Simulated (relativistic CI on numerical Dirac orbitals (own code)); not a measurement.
## Ra LXXVI: q coefficients and field-shift factors

Method of calculation: Dirac-Coulomb-Breit CI, separate exchange-only KLI orbitals for each configuration, derivatives by finite differences, unscaled Slater integrals, QED left out (own radial code, finite nucleus).

Configuration list (outside the closed core [Ne]): 3s²3p, 3s²3d, 3s3p², 3p³, 3s3p3d, 3p3d², 3s3d², 3p²3d. Levels of other configurations are missing.

With x = (α/α₀)² − 1 an excitation energy changes as ω = ω₀ + qx; K = 2q/ω₀ is the relative enhancement. Terms are leading LS components, so labels can repeat. The field-shift factor is F = δν/δ⟨r²⟩ for the transition from the lowest level.

Lowest level 3s²3p ²P°1/2.

```
        Level  ω₀ (cm⁻¹)   q (cm⁻¹)      K  F (GHz/fm²)
  3s3p² ⁴P1/2    1883966     681600  0.724       -28900
 3s²3p ²P°3/2    6810807  9.219e+06   2.71        -3530
  3s3p² ⁴P3/2    8367704  9.829e+06   2.35       -31600
  3s3p² ²D5/2    8559788  9.851e+06    2.3       -31800
  3s3p² ²D3/2    8729172  9.705e+06   2.22       -23600
  3s3p² ²P1/2    8873449  9.884e+06   2.23       -32200
  3s²3d ²D3/2    9233522  9.596e+06   2.08       -12500
3s3p3d ⁴F°3/2   10475159  1.004e+07   1.92       -35500
  3s²3d ²D5/2   10561062  1.093e+07   2.07        -3680
   3p³ ²P°3/2   10658631  1.034e+07   1.94       -50100
3s3p3d ⁴F°5/2   10686925      1e+07   1.87       -32000
3s3p3d ⁴D°1/2   10971659  1.008e+07   1.84       -32000
3s3p3d ⁴D°3/2   11088799  1.025e+07   1.85       -38300
3s3p3d ⁴P°5/2   12152328  1.154e+07    1.9       -31800
3s3p3d ²F°7/2   12312579  1.157e+07   1.88       -31900
3s3p3d ²F°5/2   12414281   1.16e+07   1.87       -32000
3s3p3d ²P°3/2   12453357  1.159e+07   1.86       -32800
  3p²3d ²D3/2   12764988  1.068e+07   1.67       -60600
  3p²3d ²D5/2   14403890  1.226e+07    1.7       -60600
  3s3p² ⁴P5/2   15291200  1.905e+07   2.49       -35300
  3s3p² ²S1/2   15678881  1.909e+07   2.44       -35400
  3s3p² ²P3/2   15753306  1.911e+07   2.43       -35500
   3p³ ²D°5/2   17268858  1.944e+07   2.25       -49300
```

At this charge energies of transitions that change n are usually good to better than 1 %, and those within a shell (Δn = 0) to a few per cent.
